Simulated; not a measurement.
`Cl[SiH2]B1CN1` + H₂ → `[SiH3]B1CN1` + HCl at 600 K and 1 bar (hydrogenolysis of the Si–Cl bond).

Computed with an electronic-structure code on PBE0-D4/def2-TZVP structures; ΔE is electronic, products minus reactants. CCSD(T)/CBS is the MP2 limit (def2-TZVPP, def2-QZVPP) plus CCSD(T) − MP2 in def2-TZVPP, frozen cores. This one scheme is used for every species. One conformer a species, not always the lowest.

| species | CCSD(T)/CBS energy (Eh) | H − E (kJ/mol) | S (J/(mol·K)) |
| --- | --- | --- | --- |
| `Cl[SiH2]B1CN1` | -869.43207 | 231.2 | 446.8 |
| H₂ | -1.17544 | 43.9 | 150.8 |
| `[SiH3]B1CN1` | -410.19867 | 240.5 | 403.8 |
| HCl | -460.38127 | 35.4 | 207.2 |

H − E and S are ideal-gas, rigid-rotor, harmonic terms from PBE0-D4/def2-TZVP, for one conformer and one mirror image of each species. For small species the MP2-based limit differs from directly extrapolated CCSD(T) by up to some mEh (0.8 for H₂); such offsets cancel only in part. 1 Eh = 2625.50 kJ/mol, R = 8.31446 J/(mol·K).

By hand: ΔE, ΔH, ΔS and ΔG.

ΔE = (-410.19867) + (-460.38127) − (-869.43207) − (-1.17544) = 0.02757 Eh = 72.4 kJ/mol. Δ(H − E) = 240.5 + 35.4 − 231.2 − 43.9 = 0.8, so ΔH = 73.2 kJ/mol. ΔS = 403.8 + 207.2 − 446.8 − 150.8 = 13.4 J/(mol·K). ΔG = 73.2 − 600 × (13.4)/1000 = 65.2 kJ/mol.

By hand: the equilibrium constant, and the temperature at which ΔG would vanish if ΔH and ΔS stayed fixed.

log₁₀ K = −ΔG/(RT ln 10) = -5.7. ΔG = 0 at ΔH/ΔS = 5463 K, far beyond where these terms or the molecules hold.

The number of gas molecules stays the same, so ΔS is small and ΔH decides. A doubt of 5 kJ/mol in ΔE shifts log₁₀ K by 0.4 here. Other conformers and mirror images would add mixing entropy, several J/(mol·K) or more a flexible species. Modes under 60 cm⁻¹, often nearly free rotors, make the harmonic entropy too high. These are equilibria of isolated gas molecules and say nothing of rates. Largest T1 diagnostic: 0.014 (customary marks: 0.02 for closed shells, 0.045 for open ones).

Wall-clock times of runs on species here (2 to 10 atoms): CCSD(T)/def2-QZVPP single point (2 runs), 0.15 to 0.95 s each on 2 threads; PBE0-D4/def2-TZVP relaxation (4 runs), 0.15 to 24 s each on 2 to 4 threads; MP2/def2-QZVPP single point (2 runs), 20 to 25 s each on 2 to 4 threads; PBE0-D4/def2-TZVP vibrational analysis (4 runs), 0.15 s to 2.4 min each on 2 to 4 threads. The processor was Arm Neoverse V1 (where recorded). Some hosts were shared, so the times are rough. The program was a development build.
